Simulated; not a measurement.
Results of a calculation; reference values are marked as such.
All-electron atom: Cm3+ in [Rn] 5f7. Level of theory: Dirac Kohn-Sham, LDA (Slater exchange, Perdew-Wang correlation), spin-unpolarised, spherical densities, finite nucleus; open shells are shared between the two j in proportion to 2j + 1; Fermi nuclear charge, rms radius 5.8153 fm (a radial shooting solver on a logarithmic mesh with Libxc functionals).

Radial electron density D(r) = 4 pi r^2 rho(r):

```
   r/bohr * D(r) (the largest magnitude, 187, reaches the edge; | marks zero)
 0.002623 |                        *
 0.003029 |                           *
 0.003526 |                               *
 0.004072 |                                  *
 0.004703 |                                      *
 0.005475 |                                        *
 0.006323 |                                           *
 0.007361 |                                            *
 0.008502 |                                            *
 0.009818 |                                           *
  0.01143 |                                          *
   0.0132 |                                        *
  0.01524 |                                       *
  0.01775 |                                      *
   0.0205 |                                        *
  0.02367 |                                           *
  0.02756 |                                               *
  0.03182 |                                                   *
  0.03705 |                                                      *
  0.04279 |                                                      *
  0.04941 |                                                   *
  0.05753 |                                               *
  0.06644 |                                            *
  0.07673 |                                             *
  0.08932 |                                                 *
   0.1032 |                                                     *
   0.1201 |                                                    *
   0.1387 |                                               *
   0.1602 |                                       *
   0.1865 |                                  *
   0.2153 |                                  *
   0.2487 |                                      *
   0.2895 |                                      *
   0.3344 |                                 *
   0.3862 |                        *
   0.4496 |                *
   0.5192 |             *
   0.6044 |            *
    0.698 |           *
   0.8061 |         *
   0.9385 |       *
    1.084 |     *
    1.252 |    *
    1.457 |   *
    1.683 | *
    1.944 | *
    2.263 |*
    2.613 *
    3.042 *
    3.513 *
    4.057 *
    4.723 *
    5.455 *
```

D(r) has 4 maxima, at r = 0.00817, 0.0395, 0.111, 0.272 bohr, and minima at 0.0171, 0.0697, 0.196 bohr, inside which lie 2.10, 10.85, 30.25 electrons.

The calculation behind this took 0.39 s of wall time on one thread (processor not recorded).
